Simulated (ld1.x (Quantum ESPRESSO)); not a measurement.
Configuration tests for Po (RRKJ)

Po, norm-conserving RRKJ (Kleinman–Bylander form), made with ld1.x (Quantum ESPRESSO) 7.5 (PBE, scalar-relativistic). Core [Kr] 4d10 4f14, reference 5s2 5p6 5d10 6s1 6p5. Waves: 5s (bound): rc 1.30 bohr; 5p (bound): rc 1.30 bohr; 5d (bound): rc 1.85 bohr. Local part: all-electron potential smoothed inside 1.40 bohr (lloc = -1). Core correction: Bessel-smoothed model core inside 1.10 bohr.

Occupied shells without a wave of their own: 6p, 6s. They enter only through the test configuration that unscreens the potential, and ld1.x also counts them in the model core charge.

Energies are relative to the spin-unpolarised reference configuration 5s2 5p6 5d10 6s1 6p5; without spin polarisation the order of configurations can differ from experiment.

ld1.x takes every shell without a wave as core, so the model core holds the 6p, 6s electrons as well and exchange and correlation see them twice. This cancels in the reference configuration, but the file is broken for other ones, and its errors say nothing about a proper core correction.

| valence configuration | charge | ΔE all-electron (eV) | error AE − PS (meV) |
| --- | --- | --- | --- |
| 5s2 5p6 5d10 6s2 6p4 | 0 | -11.456 | -973 |
| 5s2 5p6 5d10 6s2 6p3 | +1 | -2.247 | -778 |
| 5s2 5p6 5d10 6s2 6p2 | +2 | 14.748 | -658 |
| 5s2 5p6 5d10 6s1 6p4 | +1 | 9.908 | +290 |
| 5s1 5p6 5d10 6s2 6p4 | +1 | 168.811 | -1926 |
| 5s2 5p6 5d10 6s2 6p0 | +4 | 74.855 | -796 |
| 5s2 5p6 5d10 6s2 6p3.5 | +0.5 | -7.770 | -869 |

Levels in the configuration 5s2 5p6 5d10 6s2 6p0:

```
level  all-electron (eV)  pseudo (eV)
   5s           -212.627     -212.370
   5p           -146.835     -146.544
   5d            -73.476      -73.186
   6s            -53.853      -52.585
```

The potential misses its own reference levels by up to 1.3 eV, so it is not fit for use.

The calculation behind this took 1.9 s (wall time) on one thread (processor not recorded).
